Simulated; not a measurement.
Reactions of `N[Si](N)([SiH3])[SiH3]`.

Computed with an electronic-structure code on PBE0-D4/def2-TZVP structures; ΔE is electronic, products minus reactants. CCSD(T)/CBS is the MP2 limit (def2-TZVPP, def2-QZVPP) plus CCSD(T) − MP2 in def2-TZVPP, frozen cores. Functionals use def2-TZVPP. B3LYP here is the variant with VWN-RPA as its local correlation; programs differ in this. One conformer a species, not always the lowest. Close contacts that the SMILES don't draw, and that count in the energies: Cl···B 2.13 Å in `BC(C)Cl`; H···Al 1.92 Å in `[CH3][Al]1[BH][SiH2]1`; H···Al 1.90 Å in `[SiH3][Al]1[BH][SiH2]1`.

```json
{"reaction": "`N[Si](N)([SiH3])[SiH3]` + `BN(C)[SiH3]` → `BN(C)[SiH2][SiH3]` + `N[SiH](N)[SiH3]`", "HF/CBS(def2) (kcal/mol)": "-1.4", "B3LYP-D4 (kcal/mol)": "-0.5", "B2PLYP (kcal/mol)": "-1.0"}
{"reaction": "`N[Si](N)([SiH3])[SiH3]` + `BC(C)Cl` → `C[Si](N)(N)[SiH3]` + `BC([SiH3])Cl`", "HF/CBS(def2) (kcal/mol)": "-13.5", "B3LYP-D4 (kcal/mol)": "-8.6", "B2PLYP (kcal/mol)": "-9.2"}
{"reaction": "`N[Si](N)([SiH3])[SiH3]` + `C=C=CCl` → `C=C=C[SiH3]` + `N[Si](N)([SiH3])Cl`", "HF/CBS(def2) (kcal/mol)": "-55.0", "B3LYP-D4 (kcal/mol)": "-48.2", "B2PLYP (kcal/mol)": "-49.9"}
{"reaction": "`N[Si](N)([SiH3])[SiH3]` + `[CH3][Al]1[BH][SiH2]1` → `[SiH3][Al]1[BH][SiH2]1` + `C[Si](N)(N)[SiH3]`", "HF/CBS(def2) (kcal/mol)": "-6.0", "B3LYP-D4 (kcal/mol)": "-4.2", "B2PLYP (kcal/mol)": "-4.9"}
{"reaction": "`N[Si](N)([SiH3])[SiH3]` + `OB[SiH3]` → `[SiH3]BO[SiH3]` + `N[SiH](N)[SiH3]`", "HF/CBS(def2) (kcal/mol)": "-28.7", "B3LYP-D4 (kcal/mol)": "-19.7", "B2PLYP (kcal/mol)": "-21.8"}
{"reaction": "`N[Si](N)([SiH3])[SiH3]` + `[AlH2][NH][SiH2]O[SiH3]` → `N[Si](N)([AlH2])[SiH3]` + `[SiH3]N[SiH2]O[SiH3]`", "HF/CBS(def2) (kcal/mol)": "13.8", "B3LYP-D4 (kcal/mol)": "15.2", "B2PLYP (kcal/mol)": "15.7"}
{"reaction": "`N[Si](N)([SiH3])[SiH3]` + `CB[SiH2]O` → `N[Si](O)([SiH3])[SiH3]` + `CB[SiH2]N`", "HF/CBS(def2) (kcal/mol)": "-0.9", "B3LYP-D4 (kcal/mol)": "-0.5", "B2PLYP (kcal/mol)": "-0.8"}
```

Question: Give the CCSD(T)/CBS values in the same order. (Best estimate.)

Answer: Computed: -1.1, -9.1, -49.8, -5.1, -20.3, 14.9, -0.5 kcal/mol.

Largest T1 diagnostic: 0.016, for `[SiH3][Al]1[BH][SiH2]1`.

Wall-clock times of runs on species here (7 to 15 atoms): PBE0-D4/def2-TZVPP single point (20 runs), 1.5 to 7.5 s each on 2 to 4 threads, plus one NVIDIA H100 GPU for 4 of the runs; MP2/def2-QZVPP single point (20 runs), 3.8 to 49 s each on 2 to 4 threads, plus one NVIDIA H100 GPU for 4 of the runs; PBE0-D4/def2-TZVP relaxation (20 runs), 15 s to 4 min each on 2 to 4 threads, plus one NVIDIA H100 GPU for 4 of the runs; PBE0-D4/def2-TZVP vibrational analysis (15 runs), 47 s to 4.5 min each on 2 to 4 threads. They ran on various AMD EPYC, Arm Neoverse and Intel Xeon processors (where recorded). Some hosts and some GPUs were shared, and the program was a development build.
